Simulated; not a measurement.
A relaxation, step by step

CH$_{6}$BFO, singlet, PBE0-D4/def2-TZVP. Settings:

```yaml
hamiltonian: {xc: pbe0, dispersion: d4}
relax: {f_tol: 0.005, max_steps: 200}
```

Start, a step off a saddle point along its unstable mode:

B1  (-0.139, -1.155, 0.078)
F2  (1.448, -0.918, -1.183)
H3  (-1.021, -1.161, -0.749)
H4  (0.264, -2.186, 0.558)
H5  (1.414, -0.358, -0.645)
O6  (0.309, 0.019, 0.611)
C7  (-0.422, 1.204, 0.369)
H8  (0.189, 2.071, 0.632)
H9  (-1.304, 1.185, 1.008)
H10  (-0.737, 1.297, -0.679)
(Å)

| step | energy less the last (meV) | largest force component (eV/Å) |
| --- | --- | --- |
| 1 | 1617.0 | 11.620 |
| 3 | 394.3 | 0.990 |
| 5 | 237.3 | 0.766 |
| 7 | 183.7 | 1.393 |
| 9 | 123.4 | 0.465 |
| 11 | 75.6 | 0.304 |
| 13 | 40.6 | 0.278 |
| 15 | 27.0 | 0.228 |
| 17 (rejected trial) | 30.4 | 0.417 |
| 19 | 12.4 | 0.164 |
| 21 | 8.7 | 0.072 |
| 23 | 5.0 | 0.238 |
| 25 | 1.8 | 0.076 |
| 27 | 0.6 | 0.071 |
| 29 | 0.1 | 0.005 |
| 31 | 0.0 | 0.007 |
| 33 | 0.0 | 0.002 |

Step 5, positions (Å) and forces (eV/Å):

```json
{"atom": "B1", "x": "-0.320", "y": "-1.216", "z": "0.152", "Fx": "-0.348", "Fy": "-0.298", "Fz": "-0.104"}
{"atom": "F2", "x": "1.810", "y": "-0.725", "z": "-1.386", "Fx": "0.140", "Fy": "0.207", "Fz": "0.148"}
{"atom": "H3", "x": "-1.293", "y": "-1.193", "z": "-0.540", "Fx": "-0.116", "Fy": "-0.067", "Fz": "-0.087"}
{"atom": "H4", "x": "0.248", "y": "-2.208", "z": "0.472", "Fx": "0.041", "Fy": "-0.169", "Fz": "0.044"}
{"atom": "H5", "x": "1.668", "y": "-0.315", "z": "-0.558", "Fx": "-0.010", "Fy": "-0.189", "Fz": "-0.240"}
{"atom": "O6", "x": "0.170", "y": "-0.067", "z": "0.639", "Fx": "0.255", "Fy": "0.766", "Fz": "0.181"}
{"atom": "C7", "x": "-0.454", "y": "1.188", "z": "0.352", "Fx": "-0.007", "Fy": "-0.160", "Fz": "0.093"}
{"atom": "H8", "x": "0.280", "y": "1.979", "z": "0.513", "Fx": "-0.023", "Fy": "-0.077", "Fz": "-0.016"}
{"atom": "H9", "x": "-1.295", "y": "1.339", "z": "1.034", "Fx": "0.052", "Fy": "0.006", "Fz": "-0.018"}
{"atom": "H10", "x": "-0.814", "y": "1.218", "z": "-0.678", "Fx": "0.015", "Fy": "-0.018", "Fz": "-0.002"}
```

Step 13, positions (Å) and forces (eV/Å):

```tsv
atom	x	y	z	Fx	Fy	Fz
B1	-0.641	-1.341	0.136	-0.026	0.278	-0.056
F2	2.587	0.071	-0.816	-0.039	-0.048	0.057
H3	-1.838	-1.206	0.053	0.209	-0.037	0.044
H4	-0.088	-2.398	0.174	-0.006	0.006	-0.004
H5	1.793	-0.192	-0.391	-0.018	0.062	-0.023
O6	0.152	-0.242	0.175	-0.117	-0.244	-0.020
C7	-0.395	1.077	0.168	-0.096	-0.030	-0.075
H8	0.378	1.755	-0.193	-0.013	-0.018	0.013
H9	-0.682	1.351	1.184	0.021	0.035	-0.031
H10	-1.267	1.126	-0.491	0.085	-0.004	0.095
```

Step 27, positions (Å) and forces (eV/Å):

```tsv
atom	x	y	z	Fx	Fy	Fz
B1	-0.643	-1.327	-0.026	0.010	0.008	-0.033
F2	2.718	-0.052	-0.273	-0.045	-0.006	0.009
H3	-1.836	-1.226	0.033	0.004	-0.002	0.015
H4	-0.064	-2.366	-0.123	-0.005	0.005	0.011
H5	1.795	-0.191	-0.165	0.040	0.005	-0.005
O6	0.119	-0.215	0.008	-0.005	-0.013	0.000
C7	-0.428	1.095	0.116	-0.015	0.043	0.017
H8	-0.103	1.677	-0.749	-0.025	-0.031	0.055
H9	-0.040	1.557	1.027	-0.031	-0.021	-0.064
H10	-1.519	1.048	0.152	0.071	0.012	-0.004
```

Last step (33):

B1  (-0.644, -1.326, -0.037)
F2  (2.723, -0.054, -0.219)
H3  (-1.834, -1.228, 0.065)
H4  (-0.067, -2.364, -0.152)
H5  (1.796, -0.192, -0.156)
O6  (0.117, -0.214, -0.024)
C7  (-0.428, 1.095, 0.107)
H8  (-0.142, 1.678, -0.769)
H9  (-0.005, 1.558, 0.999)
H10  (-1.515, 1.047, 0.188)
(Å)

The run took about 50 s on 4 CPU threads of an AMD EPYC 7R43 (shared host).
